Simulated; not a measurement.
`CN[SiH](Cl)Cl` + `[SiH3]Cl` → `Cl[SiH2][SiH](Cl)Cl` + CH₃NH₂  (formal exchange of groups at the Si–N bond)

Computed with an electronic-structure code on PBE0-D4/def2-TZVP structures; ΔE is electronic, products minus reactants. CCSD(T)/CBS is the MP2 limit (def2-TZVPP, def2-QZVPP) plus CCSD(T) − MP2 in def2-TZVPP, frozen cores. This one scheme is used for every species. DFT in def2-TZVPP. One conformer a species, not always the lowest.

CCSD(T)/CBS gives +18.5 kcal/mol.

Q: Another level gave +16.6 kcal/mol. Which?
A. r2SCAN/def2-TZVPP
B. BLYP-D4/def2-TZVPP
C. SCS-MP2/def2-TZVPP
D. CCSD(T)/def2-TZVPP

A: B. BLYP-D4 16.6, r2SCAN 17.7, SCS-MP2/def2-TZVPP 20.8, CCSD(T)/def2-TZVPP 19.1 kcal/mol.

Largest T1 diagnostic among the species: 0.010.

In def2-TZVPP, CCSD(T) changes the Hartree–Fock value by −2.8 kcal/mol (the triples alone add −0.4 kcal/mol) and MP2 changes it by −1.1 kcal/mol. From BLYP to BHLYP (50 % exact exchange), in def2-TZVPP and without D4, ΔE moves by +3.5 kcal/mol. Leaving LDA and LC-ωPBE aside and taking each functional with its dispersion term where it has one, the values, not all of them listed here, spread over 5.8 kcal/mol, from PBE-D4 to ωB97M-V. LDA lies +2.6 kcal/mol from PBE without D4.

CCSD(T)/CBS has its own doubt, a few kJ/mol and more with outer-core shells, so smaller differences from it don't rank the levels.

Wall-clock times of runs on species here (5 to 10 atoms): BLYP-D4/def2-TZVPP single point (4 runs), 0.9 to 1.8 s each; PBE0-D4/def2-TZVP vibrational analysis (4 runs), 13 s to 2.3 min each. They ran on 2 to 4 threads of Intel Xeon Platinum 8488C or Intel Xeon Platinum 8581C (where recorded). Some hosts were shared with other jobs. The program was a development build.
